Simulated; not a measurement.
Values are calculated unless marked as measured or tabulated.
Ionisation of Bk+, [Rn] 5f9 7s1, to Bk2+, [Rn] 5f9, under several functionals. Scalar-relativistic Kohn-Sham, spin-polarised, spherical densities, point nucleus; open shells are filled with parallel spins first (spin-orbit coupling, left out, can overturn this in heavy ions); a radial shooting solver on a logarithmic mesh with Libxc functionals. Known Delta-SCF values: BLYP 12.534 eV. What does BP86 give, and what is its highest occupied eigenvalue?

Answer. 12.569 eV by Delta-SCF; the 5f eigenvalue is -8.538 eV. NIST: 11.9 eV (semi-empirical).

Time and hardware: 16 timed runs behind this took 0.34 to 0.49 s of wall time each (median 0.46 s), on one thread (processor not recorded).
